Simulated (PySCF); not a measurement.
Screening by computed properties: pick the candidate that meets the target.

Species are written as SMILES; each is one conformer at its optimised geometry, gas phase, non-relativistic unless stated. Electronic properties by PySCF.

Dipoles, sizes and rotational constants follow the conformer. The torsions of the flexible species, by atom-mapped SMILES:
- `[CH3:1][S@@:2](=[O:3])[C@@H:4]1[CH+:5][CH:6]=[CH:7][CH2:8]1`: C1–S2–C4–C5 -161°
- `[CH2:1]=[CH:2][C:3]1=[CH:4][CH:5]=[CH:6][C:7](=[O:8])[C:9]1=[O:10]`: C1–C2–C3–C4 180°
- `[CH:1]#[C:2][CH2:3][NH:4][SiH2:5][Si:6]([F:7])([F:8])[F:9]`: C2–C3–N4–Si5 86°, C3–N4–Si5–Si6 177°, N4–Si5–Si6–F7 21°
- `[CH2:1]=[CH:2][N:3]([CH3:4])[C:5](=[CH2:6])[O:7][CH3:8]`: C1–C2–N3–C4 7°, C2–N3–C5–C6 28°, N3–C5–O7–C8 -175°
- `[CH2:1]=[CH:2][C@H:3]([CH3:4])[CH2:5][NH:6][CH:7]=[O:8]`: C1–C2–C3–C4 -129°, C2–C3–C5–N6 -63°, C3–C5–N6–C7 -114°, C5–N6–C7–O8 -5°
- `[CH3:1][NH:2][C:3](=[O:4])[CH2:5][CH:6]1[CH2:7][CH2:8]1`: C1–N2–C3–O4 -1°, N2–C3–C5–C6 -41°, C3–C5–C6–C7 164°
- `[CH3:1][NH:2][P:3]([CH3:4])[CH2:5][O:6][CH3:7]`: C1–N2–P3–C4 -89°, N2–P3–C5–O6 53°, P3–C5–O6–C7 -178°
- `[CH3:1][CH:2]([CH3:3])[SiH:4]([CH3:5])[CH3:6]`: C1–C2–Si4–C5 -62°

(1) Wanted: static isotropic polarisability between 88 au and 91 au (PBE0/def2-SVPD) and HOMO–LUMO gap above 5 eV (PBE0/def2-SVPD), at GFN2-xTB geometries. Which candidate meets both?
A. `CNC(=O)CC1CC1`
B. `CN(C=C)C(=C)OC`
C. `C[S@@](=O)[C@@H]1[CH+]C=CC1`
D. `C=C[C@H](C)CNC=O`
E. `F[Si](F)([SiH2]NCC#C)F`
F. `C=CC1=CC=CC(=O)C1=O`

(2) Wanted: smallest rotational constant below 0.9 GHz (GFN2-xTB) and lowest triplet excitation (Tamm–Dancoff) above 4.7 eV (TDA PBE0/def2-SVPD), at GFN2-xTB geometries. Which candidate meets both?
A. `C=CC1=CC=CC(=O)C1=O`
B. `CC(C)[SiH](C)C`
C. `COCP(C)NC`
D. `C=C[C@H](C)CNC=O`
E. `C[S@@](=O)[C@@H]1[CH+]C=CC1`
F. `C#CCN[SiH2][Si](F)(F)F`

(3) Wanted: lowest singlet excitation between 5.2 eV and 5.5 eV (TDDFT PBE0/def2-SVPD) and HOMO energy above -7.3 eV (PBE0/def2-SVPD), at GFN2-xTB geometries. Which candidate meets both?
A. `C[S@@](=O)[C@@H]1[CH+]C=CC1`
B. `C=CN(C)C(=C)OC`
C. `C#CCN[SiH2][Si](F)(F)F`
D. `C=C[C@H](C)CNC=O`
E. `C=CC1=CC=CC(=O)C1=O`

(4) Wanted: dipole moment between 1 D and 5 D (PBE0/def2-SVPD) and electronic spatial extent ⟨r²⟩ about the centre of nuclear charge above 1300 bohr² (PBE0/def2-SVPD), at GFN2-xTB geometries. Which candidate meets both?
A. `C#CCN[SiH2][Si](F)(F)F`
B. `CNC(=O)CC1CC1`
C. `CC(C)[SiH](C)C`
D. `C=CC1=CC=CC(=O)C1=O`
E. `C=CN(C)C(=C)OC`

## Answers

(1) E. Computed values:
```
                    species  static isotropic polarisability  HOMO–LUMO gap
              CNC(=O)CC1CC1                          81.1 au        7.62 eV
           C=C[C@H](C)CNC=O                          85.2 au        7.32 eV
     F[Si](F)([SiH2]NCC#C)F                          90.1 au        6.46 eV
             CN(C=C)C(=C)OC                          92.1 au        6.06 eV
C[S@@](=O)[C@@H]1[CH+]C=CC1                          97.4 au        3.47 eV
        C=CC1=CC=CC(=O)C1=O                         106.9 au        3.17 eV
```

(2) F. Computed values:
```
                    species  smallest rotational constant  lowest triplet excitation (Tamm–Dancoff)
     C#CCN[SiH2][Si](F)(F)F                     0.475 GHz                                   4.86 eV
        C=CC1=CC=CC(=O)C1=O                     0.808 GHz                                   1.30 eV
           C=C[C@H](C)CNC=O                     0.960 GHz                                   4.50 eV
C[S@@](=O)[C@@H]1[CH+]C=CC1                     1.051 GHz                                   1.57 eV
                  COCP(C)NC                     1.123 GHz                                   5.08 eV
             CC(C)[SiH](C)C                     1.408 GHz                                   7.20 eV
```

(3) B. Computed values:
```
                    species  lowest singlet excitation  HOMO energy
        C=CC1=CC=CC(=O)C1=O                    1.75 eV     -7.08 eV
C[S@@](=O)[C@@H]1[CH+]C=CC1                    2.53 eV    -11.90 eV
     C#CCN[SiH2][Si](F)(F)F                    5.16 eV     -7.70 eV
             C=CN(C)C(=C)OC                    5.27 eV     -5.64 eV
           C=C[C@H](C)CNC=O                    5.83 eV     -7.44 eV
```

(4) A. Computed values:
| species | dipole moment | electronic spatial extent ⟨r²⟩ about the centre of nuclear charge |
| --- | --- | --- |
| CC(C)[SiH](C)C | 0.54 D | 963 bohr² |
| C=CN(C)C(=C)OC | 1.65 D | 1171 bohr² |
| C#CCN[SiH2][Si](F)(F)F | 3.82 D | 2285 bohr² |
| CNC(=O)CC1CC1 | 4.07 D | 1214 bohr² |
| C=CC1=CC=CC(=O)C1=O | 5.34 D | 1362 bohr² |

Time and hardware: 8 timed runs behind this (TDDFT PBE0/def2-SVPD; inputs of 15 to 20 atoms) needed 51 s to 3.6 min of wall time each (median 84 s), on one thread of various Arm Neoverse and Intel Xeon processors (where recorded). Some hosts were shared with other jobs, which can slow a run.
